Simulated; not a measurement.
cis-[CoCl2(en)2]+ (C4H16Cl2CoN4⁺). The state is a singlet with charge 1. Geometry PBE-D4/def2-SVP, basis def2-TZVP.

```csv
atom,x (Å),y (Å),z (Å)
C1,2.322,0.191,1.087
C2,2.069,-1.302,0.938
C3,-1.621,1.396,-1.510
C4,-1.593,-0.039,-2.018
Cl5,-0.519,0.835,2.627
Cl6,-2.248,-1.414,0.904
Co7,-0.460,-0.096,0.588
N8,1.244,0.927,0.358
N9,0.657,-1.530,1.314
N10,-1.660,1.320,-0.035
N11,-0.511,-0.774,-1.295
H12,1.531,1.122,-0.614
H13,1.098,1.836,0.826
H14,3.332,0.479,0.733
H15,2.228,0.478,2.153
H16,2.214,-1.633,-0.112
H17,2.772,-1.891,1.565
H18,0.513,-1.400,2.332
H19,0.309,-2.473,1.086
H20,-2.575,0.969,0.300
H21,-1.502,2.224,0.436
H22,-2.488,1.950,-1.927
H23,-0.706,1.949,-1.813
H24,-2.543,-0.543,-1.752
H25,-1.464,-0.089,-3.118
H26,0.376,-0.723,-1.821
H27,-0.779,-1.769,-1.234
```

| run | HOMO (eV) | LUMO (eV) |
| --- | --- | --- |
| A | -9.49 | -6.90 |
| B | -8.94 | -6.98 |
| C | -10.84 | -5.88 |
| D | -12.18 | -4.80 |

Single mean-field runs in def2-TZVP are fitted with def2-universal-jkfit. No other spin state of charge 1 was run. Another isomer (singlet) lies 0.66 eV lower at PBE0-D4/def2-TZVP; other spin states weren't run for this one.

Q: The runs used CAM-B3LYP, PBE, PBE0, r2SCAN. Estimate which is which.

A: A r2SCAN (0 % exact exchange); B PBE (0 % exact exchange); C PBE0 (25 % exact exchange); D CAM-B3LYP (range-separated). Exact exchange lowers occupied and raises empty levels; among semilocal functionals meta-GGAs tend to open the gap a little, and such runs are hard to tell apart. The gap grows from 1.96 eV (PBE) to 7.37 eV (CAM-B3LYP). The restricted singlet is unstable towards broken spin symmetry in Hartree–Fock (as tested in another run); at r2SCAN-D4/def2-TZVP, PBE-D4/def2-TZVP, PBE0-D4/def2-TZVP, CAM-B3LYP-D4/def2-TZVP this wasn't settled.

Wall times with 27 atoms in the input: CAM-B3LYP-D4/def2-TZVP single point, 3.8 s; r2SCAN-D4/def2-TZVP single point, 3.9 s; PBE-D4/def2-TZVP single point, 4 s; PBE0-D4/def2-TZVP single point, 4 s. They ran on one NVIDIA H100 GPU, with 2 threads of AMD EPYC 7R13. Launch command: `dft run in.yaml --threads 2 --pin off --events-out ev --progress --plain --max-ram 22528MiB --backend cuda --devices 0, --max-vram 18GiB`. Each time covers all that its run computed. The hosts and some GPUs were shared, and the program was a development build.
